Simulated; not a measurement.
Program: an electronic-structure code.

Input file:

```yaml
crystal:
  lattice:
    - [7.67918, 0.0, 0.0]
    - [3.83959, 6.650365, 0.0]
    - [0.0, 0.0, 20.128765]
  atoms:
    - { symbol: H, position: [0.1666667, 0.1666667, 0.0496801] }
    - { symbol: H, position: [0.6666667, 0.1666667, 0.0496801] }
    - { symbol: H, position: [0.1666667, 0.6666667, 0.0496801] }
    - { symbol: H, position: [0.6666667, 0.6666667, 0.0496801] }
    - { symbol: Si, position: [0.1666667, 0.1666667, 0.1242004] }
    - { symbol: Si, position: [0.6666667, 0.1666667, 0.1242004] }
    - { symbol: Si, position: [0.1666667, 0.6666667, 0.1242004] }
    - { symbol: Si, position: [0.6666667, 0.6666667, 0.1242004] }
    - { symbol: Si, position: [-0.16698727, 0.33389189, 0.16074509] }
    - { symbol: Si, position: [0.33332766, 0.33332374, 0.16062469] }
    - { symbol: Si, position: [-0.16695691, 0.83306406, 0.16072721] }
    - { symbol: Si, position: [0.33386979, 0.83305565, 0.1607858] }
    - { symbol: Si, position: [-0.16703658, 0.33287776, 0.27695977] }
    - { symbol: Si, position: [0.33335701, 0.33304599, 0.27669679] }
    - { symbol: Si, position: [-0.1667561, 0.83362324, 0.27692987] }
    - { symbol: Si, position: [0.33288341, 0.83340327, 0.27702854] }
    - { symbol: Si, position: [-0.00011312, -8.527e-05, 0.31014381], spin: 0.22 }
    - { symbol: Si, position: [0.49973377, 0.00010937, 0.31343459] }
    - { symbol: Si, position: [2.005e-05, 0.49971452, 0.31290657] }
    - { symbol: Si, position: [0.49936943, 0.49987432, 0.31346732] }
    - { symbol: F, position: [0.50098288, -3.404e-05, 0.39323418] }
    - { symbol: F, position: [0.00011231, 0.4995402, 0.39280673] }
    - { symbol: F, position: [0.49946021, 0.49893234, 0.39326626] }
    - { symbol: C, position: [0.02581003, 0.50547765, 0.53847176] }
    - { symbol: F, position: [0.16531576, 0.5372475, 0.51284358] }
    - { symbol: F, position: [-0.15316341, 0.64746143, 0.5189558] }
    - { symbol: F, position: [0.05572787, 0.32851452, 0.51935568] }
    - { symbol: F, position: [0.03567694, 0.50850363, 0.60406348] }
magnetization:
  spin_polarized: true
basis:
  ecutwfc: 420.0
kpoints:
  mp_grid: { grid: [2, 2, 1] }
hamiltonian:
  xc: lda
  pseudopotentials: { kind: paw, paw: { folder: soft_1 } }
scf:
  occupations: { method: gaussian, width: 0.02 }
  lower_state_search: "off"
  max_iter: 93
neb:
  images: 0
  f_tol: 0.05
  max_iterations: 8
  order_check: false
  constraints: [{ sites: [0, 1, 2, 3, 4, 5, 6, 7] }]
  final_atoms:
    - { symbol: H, position: [0.16666666, 0.16666666, 0.04968015] }
    - { symbol: H, position: [0.66666664, 0.16666666, 0.04968015] }
    - { symbol: H, position: [0.16666666, 0.66666663, 0.04968015] }
    - { symbol: H, position: [0.66666664, 0.66666663, 0.04968015] }
    - { symbol: Si, position: [0.16666666, 0.16666666, 0.12420037] }
    - { symbol: Si, position: [0.66666664, 0.16666666, 0.12420037] }
    - { symbol: Si, position: [0.16666666, 0.66666663, 0.12420037] }
    - { symbol: Si, position: [0.66666664, 0.66666663, 0.12420037] }
    - { symbol: Si, position: [-0.16675282, 0.33352651, 0.16172401] }
    - { symbol: Si, position: [0.33348425, 0.33310667, 0.15999381] }
    - { symbol: Si, position: [-0.16679508, 0.83336971, 0.16078882] }
    - { symbol: Si, position: [0.33344339, 0.83334456, 0.16083378] }
    - { symbol: Si, position: [-0.16681369, 0.3341015, 0.27840363] }
    - { symbol: Si, position: [0.33418057, 0.3322877, 0.27544938] }
    - { symbol: Si, position: [-0.16652723, 0.83348259, 0.27679251] }
    - { symbol: Si, position: [0.33332582, 0.83339389, 0.27686918] }
    - { symbol: Si, position: [0.00039468, -0.00057965, 0.31367082] }
    - { symbol: Si, position: [0.49997273, 0.00031018, 0.31303448] }
    - { symbol: Si, position: [0.00273595, 0.50014483, 0.31307829] }
    - { symbol: Si, position: [0.49778851, 0.50008601, 0.31322687] }
    - { symbol: F, position: [0.497908, 0.00472167, 0.3926586] }
    - { symbol: F, position: [0.0132077, 0.50074434, 0.39269194] }
    - { symbol: F, position: [0.48727871, 0.50032939, 0.39286364] }
    - { symbol: C, position: [-0.23828006, 0.49917472, 0.50436274] }
    - { symbol: F, position: [0.00255138, -0.00557949, 0.3932904] }
    - { symbol: F, position: [-0.33217612, 0.66337428, 0.46863257] }
    - { symbol: F, position: [-0.1687575, 0.33697881, 0.46760586] }
    - { symbol: F, position: [-0.35367637, 0.49768177, 0.55222019] }
```

Launched with:

```bash
$ dft run input.yaml --threads 4 --pin off --max-ram 10240MiB --backend cpu --events-out ev --progress --plain --runs-dir out
```

Task: Does this input run?

Result: The program refused the input.

```
Error: 5 input errors — fix all and re-run
  1. invalid value for `neb.images`: must be ≥ 1; got 0
  2. invalid value for `neb.final_atoms`: atom 0 component z is constrained but differs between the endpoints (Δ = 1.006e-6 Å) — what is held must be identical in both
  3. invalid value for `neb.final_atoms`: atom 1 component z is constrained but differs between the endpoints (Δ = 1.006e-6 Å) — what is held must be identical in both
  4. invalid value for `neb.final_atoms`: atom 2 component z is constrained but differs between the endpoints (Δ = 1.006e-6 Å) — what is held must be identical in both
  5. invalid value for `neb.final_atoms`: atom 3 component z is constrained but differs between the endpoints (Δ = 1.006e-6 Å) — what is held must be identical in both
```

The LDA path search behind this (28 atoms in its input) lasted 0.02 s of wall time on 4 threads of Arm Neoverse V1. The host was shared with other jobs. The program was a development build.
